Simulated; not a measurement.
Relaxation of CH$_{4}$BClS (8 atoms, charge 0, multiplicity 1), to a largest force component of 0.015 eV/Å in at most 40 steps.

The calculation used RKS BLYP-D4/def2-SVP.

```xyz
8
Properties=species:S:1:pos:R:3:forces:R:3
S 0.176 0.849 -1.536 -1.62 1.42 -1.13
C -0.395 0.186 0.042 -0.13 -0.83 0.81
B 0.778 -0.634 0.657 1.21 -0.61 0.65
Cl 0.702 -2.428 1.009 -0.08 1.23 -0.27
H -1.121 1.498 -1.774 1.78 -0.71 -0.03
H -1.264 -0.462 -0.118 -0.44 -0.08 0.03
H -0.649 1.009 0.740 -0.03 0.06 0.09
H 1.866 -0.075 0.924 -0.68 -0.49 -0.16
```

Task: Where does it end, and by what steps?

Result: The run converged. After 12 steps the energy has fallen by 0.276 eV; Cl4 moved furthest, 0.55 Å.

```csv
step,energy less start (eV),largest force component (eV/Å),accepted
0,0.0000,1.780,yes
1,-0.2135,0.677,yes
2,-0.2569,0.285,yes
3,-0.2631,0.068,yes
4,-0.2674,0.094,yes
5,-0.2693,0.108,yes
6,-0.2638,0.348,no
7,-0.2739,0.046,yes
8,-0.2750,0.081,yes
9,-0.2753,0.042,yes
10,-0.2756,0.034,yes
11,-0.2757,0.022,yes
12,-0.2757,0.008,yes
```

```xyz
8
Properties=species:S:1:pos:R:3
S 0.141 1.105 -1.483
C -0.387 0.077 -0.031
B 0.837 -0.663 0.615
Cl 0.593 -2.182 1.486
H -1.071 1.689 -1.716
H -1.213 -0.613 -0.296
H -0.770 0.749 0.775
H 1.962 -0.220 0.593
```

Whether the end is a true minimum wasn't checked by a vibrational analysis.

Run time: 31 s on 1 CPU thread of a shared host.
